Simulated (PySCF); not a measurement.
An unknown gives this computed stick spectrum. Level of theory: TDDFT wB97X-D/def2-SVPD, vertical, gas phase, core orbitals frozen in the response (PySCF). Geometries: PBE0-D3(BJ)/def2-SVP, one conformer each.

| state | E (eV) | λ (nm) | f |
| --- | --- | --- | --- |
| S1 | 6.22 | 199.4 | 0.012 |
| S2 | 6.62 | 187.3 | 0.0027 |
| S3 | 6.73 | 184.3 | 0.032 |
| S4 | 6.94 | 178.7 | 0.030 |
| S5 | 7.11 | 174.5 | 0.016 |
| S6 | 7.20 | 172.1 | 0.168 |
| S7 | 7.32 | 169.3 | 0.026 |
| S8 | 7.45 | 166.5 | 0.015 |
| S9 | 7.59 | 163.3 | 0.0026 |
| S10 | 7.62 | 162.7 | 0.070 |

Task: Which structure fits? All have the formula C7H10OSi.
A. `c1coc([C@@H]2CC[SiH2]2)c1`
B. `C#C[SiH2]O/C=C\CC=C`
C. `C#C[C@@H]1C=CC[Si@H]1OC`
D. `C#C[C@@H]1C[Si@@H]1/C=C\OC`

Result: C. Its S1, at 6.22 eV, is the highest among the candidates; the nearest of the others has S1 at 5.77 eV. S1 is HOMO→LUMO (44%), HOMO→LUMO+5 (13%). Löwdin shares by element: HOMO carbon 67% or more (atoms not listed hold the other 33%); LUMO carbon 69% or more (atoms not listed hold the other 31%). At the same level the other candidates give, for their lowest levels:
- `C#C[SiH2]O/C=C\CC=C`: 5.77 eV (f 0.005); 5.89 eV (f 0.002); 6.24 eV (f 0.009); 6.35 eV (f 0.003); 6.44 eV (f 0.612); T1 4.27 eV; HOMO -8.48, LUMO 1.03 eV
- `C#C[C@@H]1C[Si@@H]1/C=C\OC`: 5.28 eV (f 0.429); 5.75 eV (f 0.110); 6.05 eV (f 0.065); 6.33 eV (f 0.027); 6.42 eV (f 0.024); T1 3.77 eV; HOMO -7.82, LUMO 1.22 eV
- `c1coc([C@@H]2CC[SiH2]2)c1`: 5.73 eV (f 0.333); 6.01 eV (f 0.034); 6.50 eV (f 0.015); 6.81 eV (f 0.015); 6.84 eV (f 0.020); T1 3.93 eV; HOMO -7.84, LUMO 1.78 eV
Triplets come from the Tamm–Dancoff approximation.

Run times: 4 timed runs behind this (TDDFT wB97X-D/def2-SVPD; inputs of 19 atoms) took 4.5 to 20 min of wall time each, on one thread of Arm Neoverse N1 or Intel Xeon at 2.5 GHz. The hosts were shared, so the times are rough.
